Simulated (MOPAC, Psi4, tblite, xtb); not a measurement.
Interaction energy of F2 ··· ClF (SMILES FF and FCl). Monomers: optimised at B3LYP-D3(BJ) (def2-TZVP), held rigid. Orientation: lowest of the rigid-body minima from ten starts at GFN2-xTB. The monomers approach along the line of their centres of mass (distance R); nothing else relaxes.

Levels: GFN1-xTB (xtb); GFN2-xTB (tblite); PM7, restricted, heats of formation (MOPAC); CCSD(T)/aug-cc-pVDZ = DF-CCSD(T)/aug-cc-pVDZ, frozen core, counterpoise-corrected (Psi4).

Interaction energies in kJ/mol; the last columns give the difference from CCSD(T):

| R / Å | GFN1-xTB | GFN2-xTB | PM7 | CCSD(T)/aug-cc-pVDZ | GFN1-xTB − CCSD(T)/aug-cc-pVDZ | GFN2-xTB − CCSD(T)/aug-cc-pVDZ | PM7 − CCSD(T)/aug-cc-pVDZ |
|---|---|---|---|---|---|---|---|
| 3.05 | 2.58 | 2.45 | -4.87 | 7.67 | -5.09 | -5.22 | -12.54 |
| 3.27 | 0.23 | -0.84 | -4.91 | 2.16 | -1.93 | -3.00 | -7.07 |
| 3.42 | -0.35 | -1.68 | -4.36 | 0.53 | -0.88 | -2.21 | -4.88 |
| 3.63 | -0.62 | -1.98 | -3.50 | -0.44 | -0.18 | -1.53 | -3.06 |
| 3.87 | -0.64 | -1.81 | -2.74 | -0.71 | 0.07 | -1.10 | -2.02 |
| 4.01 | -0.61 | -1.65 | -2.39 | -0.70 | 0.09 | -0.95 | -1.69 |
| 4.35 | -0.48 | -1.25 | -1.72 | -0.53 | 0.05 | -0.72 | -1.19 |
| 4.66 | -0.37 | -0.94 | -1.21 | -0.36 | -0.01 | -0.58 | -0.85 |
| 5.16 | -0.23 | -0.59 | -0.64 | -0.18 | -0.05 | -0.40 | -0.46 |
| 5.82 | -0.12 | -0.32 | -0.29 | -0.07 | -0.04 | -0.25 | -0.21 |
| 6.84 | -0.04 | -0.14 | -0.10 | -0.02 | -0.03 | -0.12 | -0.08 |
| 8.15 | -0.01 | -0.06 | -0.04 | 0.00 | -0.01 | -0.06 | -0.03 |

GFN1-xTB is furthest from CCSD(T)/aug-cc-pVDZ at 3.05 (-5.09 kJ/mol, below); its mean absolute difference over the points is 0.70 kJ/mol.

GFN2-xTB is furthest from CCSD(T)/aug-cc-pVDZ at 3.05 (-5.22 kJ/mol, below); its mean absolute difference over the points is 1.34 kJ/mol.

PM7 is furthest from CCSD(T)/aug-cc-pVDZ at 3.05 (-12.54 kJ/mol, below); its mean absolute difference over the points is 2.84 kJ/mol.
